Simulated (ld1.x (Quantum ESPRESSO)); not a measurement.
# How hard is this radium RRKJ potential?

- Element: radium
- Generator: ld1.x (Quantum ESPRESSO) 7.5
- Type: norm-conserving RRKJ (Kleinman–Bylander form)
- Functional: Wu–Cohen
- Relativity: scalar-relativistic
- Frozen core: [Xe] 4f14 5d10
- Valence charge: 10
- Reference configuration: 6s2 6p6 6d0 7s0.5 7p0 (charge +1.5)
- Partial waves: 6s (bound): rc 2.50 bohr; 6d (bound, empty): rc 3.80 bohr; 6p (bound): rc 3.25 bohr
- Local potential: the p channel
- Core correction: none

Occupied shells without a wave of their own: 7s. They enter only through the test configuration that unscreens the potential.

The pseudo-atom Hamiltonian at the reference potential is diagonalised in spherical Bessel functions j_l(qr) that vanish at 20 bohr, with q² up to the cutoff. All-electron valence levels (Ry): 6s -3.2284, 7s -0.7332, 6d -0.6440, 6p -1.8658, 7p -0.4800.

Question: How do the lowest levels (Ry) of each channel move with the cutoff, and are there ghosts?

Answer:

```json
{"cutoff (Ry)": "8", "s #1": "-3.1597", "s #2": "-0.9753", "d #1": "-0.6451", "d #2": "-0.2463", "p #1": "-1.8675", "p #2": "-0.4949", "p #3": "-0.2152", "f #1": "-0.2135", "f #2": "-0.0965", "Σ f·Δε (mRy)": "164.8"}
{"cutoff (Ry)": "10", "s #1": "-3.1928", "s #2": "-0.9934", "d #1": "-0.6451", "d #2": "-0.2463", "p #1": "-1.8676", "p #2": "-0.4957", "p #3": "-0.2158", "f #1": "-0.2140", "f #2": "-0.0969", "Σ f·Δε (mRy)": "88.9"}
{"cutoff (Ry)": "12", "s #1": "-3.2169", "s #2": "-1.0024", "d #1": "-0.6451", "d #2": "-0.2463", "p #1": "-1.8679", "p #2": "-0.4958", "p #3": "-0.2158", "f #1": "-0.2140", "f #2": "-0.0970", "Σ f·Δε (mRy)": "34.3"}
{"cutoff (Ry)": "18", "s #1": "-3.2314", "s #2": "-1.0067", "d #1": "-0.6451", "d #2": "-0.2463", "p #1": "-1.8683", "p #2": "-0.4959", "p #3": "-0.2158", "f #1": "-0.2140", "f #2": "-0.0970", "Σ f·Δε (mRy)": "0.7"}
{"cutoff (Ry)": "21", "s #1": "-3.2315", "s #2": "-1.0067", "d #1": "-0.6451", "d #2": "-0.2463", "p #1": "-1.8683", "p #2": "-0.4959", "p #3": "-0.2158", "f #1": "-0.2140", "f #2": "-0.0970", "Σ f·Δε (mRy)": "0.6"}
{"cutoff (Ry)": "25", "s #1": "-3.2316", "s #2": "-1.0067", "d #1": "-0.6451", "d #2": "-0.2463", "p #1": "-1.8683", "p #2": "-0.4959", "p #3": "-0.2158", "f #1": "-0.2140", "f #2": "-0.0970", "Σ f·Δε (mRy)": "0.4"}
{"cutoff (Ry)": "400", "s #1": "-3.2318", "s #2": "-1.0068", "d #1": "-0.6451", "d #2": "-0.2463", "p #1": "-1.8683", "p #2": "-0.4959", "p #3": "-0.2158", "f #1": "-0.2140", "f #2": "-0.0970", "Σ f·Δε (mRy)": "0.0"}
```

Result: no extra level below or beside the all-electron valence levels (s, d, p, f tested); 10 mRy is reached at 15 Ry and 1 mRy at 18 Ry.

The potential misses its own reference levels by up to 3.8 eV, so it is not fit for use. 3 of 7 tests not solved or not reliable.

The run behind this took 2.5 s (wall time) on one thread (processor not recorded).
